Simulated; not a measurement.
Consider the ligand exchange at the Si–N bond: `N[SiH](N)F` + `OCF` → `N[SiH](F)OCF` + NH₃.

Gas-phase electronic energies from the program, PBE0-D4/def2-TZVP geometries. CBS: MP2 limit from def2 TZ/QZ plus the TZ coupled-cluster correction, frozen cores. This one scheme is used for every species. DFT in def2-TZVPP. B3LYP here is the variant with VWN-RPA as its local correlation; programs differ in this. One conformer a species, not always the lowest.

| level | ΔE (kcal/mol) |
| --- | --- |
| PBE0-D4 | -7.8 |
| ωB97M-V | -8.8 |
| B2PLYP | -8.8 |
| PBE | -7.1 |
| B3LYP | -8.4 |
| HF/def2-QZVPP | -9.9 |
| MP2/CBS(def2) | -8.8 |
| CCSD/CBS(def2) | -9.0 |

Question: What does CCSD(T)/CBS give? (An estimate is asked.)

Answer: the program gave: -9.0 kcal/mol. The listed levels differ from it by 1.2, 0.2, 0.2, 1.9, 0.6, -0.9, 0.2, 0.0 kcal/mol.

Largest T1 diagnostic among the species: 0.011.

CCSD(T)/CBS has its own doubt, a few kJ/mol and more with outer-core shells, so smaller differences from it don't rank the levels.

Wall times of runs on species here (4 to 11 atoms): PBE0-D4/def2-TZVPP single point (4 runs), 0.46 to 3.3 s each; CCSD(T)/def2-TZVPP single point (4 runs), 1.6 s to 5.3 min each. They ran on 2 to 4 threads of AMD EPYC 7R13 or Arm Neoverse V2 (where recorded). Some hosts were shared, so the times are rough. The program was a development build.
